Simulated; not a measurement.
Yb+, 69 electrons, occupied as [Xe] 4f14 6s1 (the NIST ground configuration).

Calculated with a radial shooting solver on a logarithmic mesh with Libxc functionals: scalar-relativistic Kohn-Sham, r2SCAN, spin-unpolarised, spherical densities, finite nucleus; meta-GGA in the generalised Kohn-Sham scheme; Fermi nuclear charge, rms radius 5.3108 fm.

Energy parts (hartree):
part                       energy
total                 -14059.3572
kinetic                15318.5111
electron-nucleus      -34590.2114
Hartree                 5505.4591
exchange-correlation    -293.1160

Orbitals (lengths in bohr, moments of r in powers of bohr):
| orbital | occ. | eigenvalue (hartree) | <r^4> | <1/r> | <r^2> |
|---|---|---|---|---|---|
| 1s | 2 | -2253.445 | 7.566e-07 | 80.62 | 0.0005301 |
| 2s | 2 | -382.8796 | 0.0001162 | 18.81 | 0.008209 |
| 2p | 6 | -337.3737 | 0.00008933 | 17.26 | 0.006716 |
| 3s | 2 | -86.82064 | 0.004327 | 6.962 | 0.05356 |
| 3p | 6 | -73.03472 | 0.004604 | 6.474 | 0.05411 |
| 3d | 10 | -56.23070 | 0.003603 | 6.122 | 0.04511 |
| 4s | 2 | -17.45884 | 0.1052 | 2.929 | 0.2690 |
| 4p | 6 | -12.91441 | 0.1400 | 2.675 | 0.3056 |
| 4d | 10 | -6.90396 | 0.2181 | 2.363 | 0.3647 |
| 4f | 14 | -0.35568 | 2.734 | 1.734 | 0.8504 |
| 5s | 2 | -2.32727 | 4.110 | 1.092 | 1.654 |
| 5p | 6 | -1.29430 | 8.972 | 0.9028 | 2.371 |
| 6s | 1 | -0.33587 | 328.9 | 0.3435 | 14.77 |

The highest occupied level is 6s at -9.140 eV. Summed over all electrons, <r^2> = 51.17 bohr^2, which gives a Langevin (diamagnetic) susceptibility term of -40.5 x 10^-6 cm^3/mol. The electron density at the nucleus is 1.085e+06 e/bohr^3 (large components only). For comparison, the ionisation energy in NIST's Atomic Spectra Database is 12.179 eV (measured). In exact Kohn-Sham theory the highest level is minus the ionisation energy, but local and semilocal functionals leave it too shallow, through self-interaction and a potential that decays too fast; potentials with the right tail come closer.

Beside tabulated values, note that spin-unpolarised runs miss the spin-polarisation part of the exchange energy of open shells.

Run time: the run behind this needed 0.17 s on one thread (processor not recorded).
